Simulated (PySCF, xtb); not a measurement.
C₆H₆O, SMILES C#CCC1OCC=1.

xtb 6.7.1 with GFN2-xTB at its own geometry gives an orbital gap of 4.77 eV and a dipole moment of 1.10 D.

Coordinates come from a B3LYP-D3(BJ)/def2-SVP optimisation. This is a generated structure with no PubChem entry under its InChIKey; it may be hypothetical. The values are those of a single conformer.

Task: What does PBE/def2-TZVP (PySCF) give? (The exact figures need the calculation; the answer reports its results.)

Result: gap 4.71 eV (levels -5.38 and -0.67 eV), dipole 1.35 D.
